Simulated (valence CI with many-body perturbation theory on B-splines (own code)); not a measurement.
**Forbidden lines of Ts XII**

Computed by valence CI with perturbative core correlation (CI+MBPT): six valence electrons over a frozen Dirac-Fock core [Rn] 5f14, radial functions for each j: 7 s, 7 p, 8 d, 6 f, 4 g, 1 h, with the one-electron correlation potential Σ1, the two-electron term Σ2, the three-electron term Σ3, Breit, model QED; selected CI, second order for the rest, scaled by the run's own slope (own B-spline code, finite nucleus).

No measured spectrum was set against this ion. As an estimate, terms of the open shell hold to 2 to 4 % of their energy, and close levels can change places. Core correlation moves these levels by up to 4400 cm⁻¹, and in measured spectra 5 to 20 % of such shifts remained as error; rates that hang on mixing are uncertain with them. Not all symmetries were solved, so the list stops early. Among the levels kept, up to 780 cm⁻¹ of a level comes from second order outside the variational space, and about a tenth of that is noise between levels of different J, which matters for small intervals. Only levels of the ground parity were solved; by the run's estimate the other parity begins above the list, which can be wrong where configurations are misplaced. The start configuration was taken from a lighter ion of the sequence.

Lines 1 to 5 of 5 in falling wavelength, among levels below 56178 cm⁻¹, chosen from the decays that carry over 1 % of a level's rate. Wavelengths and rates use the calculated energies, so an error of 2000 cm⁻¹ moves a line at 1304 nm by 26 % and its rate by three times that or more. Electric multipoles are in the length gauge, E1 and E2 with the static RPA response of the core. Weak lines are less certain than strong ones. Lines between different terms over intervals too small for the method are left out, as are lines whose strength nearly cancels.

Levels are named by their leading jj configuration (3d3/2^4 stands for four electrons in 3d with j = 3/2), which in mixed levels can hold well under half, so a name can repeat and another be missing.

| λ vac (nm) | Upper | Lower | Type | A (s⁻¹) | Branch % |
| --- | --- | --- | --- | --- | --- |
| 1304 | (6d3/2^4 6d5/2^2) J=2 | (6d3/2^4 6d5/2^2) J=4 | E2 | 8.99e-04 | 100.0 |
| 558.6 | (6d3/2^4 6d5/2^2) J=0 | (6d3/2^4 6d5/2^2) J=2 | E2 | 2.35e-01 | 100.0 |
| 228.5 | (6d3/2^3 6d5/2^3) J=3 | (6d3/2^4 6d5/2^2) J=2 | M1 | 9.07e+02 | 25.1 |
| 194.4 | (6d3/2^3 6d5/2^3) J=3 | (6d3/2^4 6d5/2^2) J=4 | M1 | 2.70e+03 | 74.8 |
| 183.2 | (6d3/2^3 6d5/2^3) J=4 | (6d3/2^4 6d5/2^2) J=4 | M1 | 3.60e+03 | 100.0 |

Time and hardware: the run behind this took 43 min (wall time) on one thread of Intel Xeon at 2.3 GHz. The host was shared with other jobs.
